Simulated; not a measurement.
Species: Th LXXXIII. Configuration: [He] 2s2 2p4. Calculated with a radial shooting solver on a logarithmic mesh with Libxc functionals: non-relativistic Kohn-Sham, LB94 model potential, spin-polarised, spherical densities, point nucleus; open shells are filled with parallel spins first (spin-orbit coupling, left out, can overturn this in heavy ions); relativity is left out, which matters for an element this heavy.

Radial electron density D(r) = 4 pi r^2 rho(r):

r (bohr),D(r) (e/bohr),spin D(r)
0.001475,10.76,0.00221
0.001637,12.87,0.00318
0.001831,15.55,0.00472
0.002031,18.46,0.00686
0.002272,22.12,0.0103
0.002521,26.04,0.0150
0.00282,30.87,0.0225
0.003129,35.95,0.0328
0.0035,42.07,0.0492
0.003883,48.34,0.0715
0.004343,55.67,0.107
0.004819,62.92,0.154
0.00539,71.05,0.229
0.005981,78.68,0.328
0.00669,86.70,0.481
0.007423,93.65,0.682
0.008303,100.2,0.986
0.009213,105.0,1.38
0.01031,108.4,1.95
0.01143,109.7,2.68
0.01279,108.8,3.71
0.01419,106.0,4.97
0.01587,101.1,6.70
0.01761,95.31,8.70
0.0197,88.69,11.3
0.02186,83.11,14.2
0.02445,78.77,17.7
0.02713,77.07,21.2
0.03035,78.17,25.0
0.03367,81.72,28.3
0.03766,87.32,31.3
0.04179,92.75,33.1
0.04674,96.94,33.6
0.05186,97.60,32.7
0.05801,93.56,30.0
0.06437,85.09,26.2
0.072,71.72,21.2
0.07989,56.96,16.3
0.08936,40.79,11.3
0.09915,27.38,7.37
0.1109,16.04,4.21
0.1231,8.759,2.25
0.1376,4.010,1.01
0.1527,1.699,0.420
0.1708,0.5741,0.140
0.1895,0.1778,0.0427
0.212,0.04131,0.00980
0.2352,0.008691,0.00204
0.2631,0.001270,0.000296
0.292,0.0001656,0.0000384

D(r) has 2 maxima, at r = 0.0116, 0.0502 bohr, and minima at 0.0276 bohr, inside which lie 2.23 electrons.

Run time: the run behind this needed 0.07 s (wall time) on one thread (processor not recorded).
